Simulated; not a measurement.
Task: Numerical settings for the polonium ion Po67+, [Ne] 3s2 3p5. Method: Dirac Kohn-Sham, PBE, spin-unpolarised, spherical densities, finite nucleus; open shells are shared between the two j in proportion to 2j + 1; Fermi nuclear charge, rms radius 5.5628 fm; computed with a radial shooting solver on a logarithmic mesh with Libxc functionals. The defaults (mesh step 0.008 in ln r, mesh end at 40 bohr or more with all orbitals vanishing there, Anderson mixing 0.5 over 9 steps, a residual threshold with the energy settled to 1e-9 hartree or 1e-11 of itself, here a cap of 96 iterations) give E = -16996.579 hartree and 3p3/2 at -7893.8 eV in 13 iterations. Run on one thread of a shared host, so times are rough (Arm Neoverse V2): 0.05 s of CPU time, 0.05 s wall, 13 iterations on 2189 mesh points. One setting is changed at a time: mesh step in ln r 0.08; mesh step in ln r 0.2; mesh step in ln r 0.05; residual threshold 0.01; residual threshold 1e-16; mixing 0.05; linear mixing, mixing 0.05; linear mixing, mixing 0.8; mixing history 20; iteration cap 5. Which runs fail to converge, and which converge to a wrong energy?

Result: Not converged within the cap: mesh step in ln r 0.08; mesh step in ln r 0.2; residual threshold 1e-16; linear mixing, mixing 0.05; iteration cap 5. No run marked as converged misses the energy by more than 1 mhartree.
